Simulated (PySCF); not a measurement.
**Spinor energies of Fr⁴¹⁺ (francium, charge +41)**

Start: [Kr] 4d10. Calculated with PySCF 2.14 in an even-tempered Gaussian basis (16 s from 5 bohr⁻², ratio 2.8; 14 p from 6.5 bohr⁻², ratio 2.8; 9 d from 6.5 bohr⁻², ratio 2.8; 3 f from 30 bohr⁻², ratio 3): generalised Hartree-Fock with the X2C-1e Hamiltonian and a Gaussian nucleus; one run each with spin-orbit coupling (SO) switched off, then screened by Boettger's factors.

| spinor shell | electrons | ε, spin-free (eV) | ε, screened SO (eV) | weight of nominal j (screened SO) | rms radius, screened SO (bohr) |
| --- | --- | --- | --- | --- | --- |
| 1s1/2 | 2 | -103501.0 | -103446.6 | 1.000 | 0.0166 |
| 2s1/2 | 2 | -20551.8 | -20534.8 | 1.000 | 0.0673 |
| 2p1/2 | 2 | -17680.6 | -19805.5 | 1.000 | 0.0566 |
| 2p3/2 | 4 | -17680.6 | -16893.9 | 1.000 | 0.0655 |
| 3s1/2 | 2 | -6462.4 | -6457.2 | 1.000 | 0.170 |
| 3p1/2 | 2 | -5638.8 | -6130.8 | 1.000 | 0.162 |
| 3p3/2 | 4 | -5638.8 | -5452.0 | 1.000 | 0.179 |
| 3d3/2 | 4 | -4851.4 | -4934.5 | 1.000 | 0.156 |
| 3d5/2 | 6 | -4851.4 | -4793.1 | 1.000 | 0.160 |
| 4s1/2 | 2 | -2753.0 | -2751.4 | 1.000 | 0.352 |
| 4p1/2 | 2 | -2450.7 | -2602.5 | 1.000 | 0.352 |
| 4p3/2 | 4 | -2450.7 | -2392.0 | 1.000 | 0.385 |
| 4d3/2 | 4 | -2137.0 | -2161.8 | 1.000 | 0.370 |
| 4d5/2 | 6 | -2137.0 | -2119.7 | 1.000 | 0.379 |

| quantity | spin-free | screened SO |
| --- | --- | --- |
| E (hartree) | -23216.63525 | -23273.65637 |
| M_J | 0 | 0 |
| ⟨J²⟩ | 0.000 | 0.000 |
| ⟨L²⟩ | 0.000 | 0.178 |
| ⟨S²⟩ | 0.000 | 0.178 |

Breit and QED terms are absent; they matter most for the inner s and p1/2 levels.

Densities and radii are taken from the X2C orbitals without a picture-change correction, which distorts them close to the nucleus.

Without spin-orbit coupling the j labels of p, d and f shells carry no meaning; the spin-free column gives the mean over the occupied spinors of each nl shell.
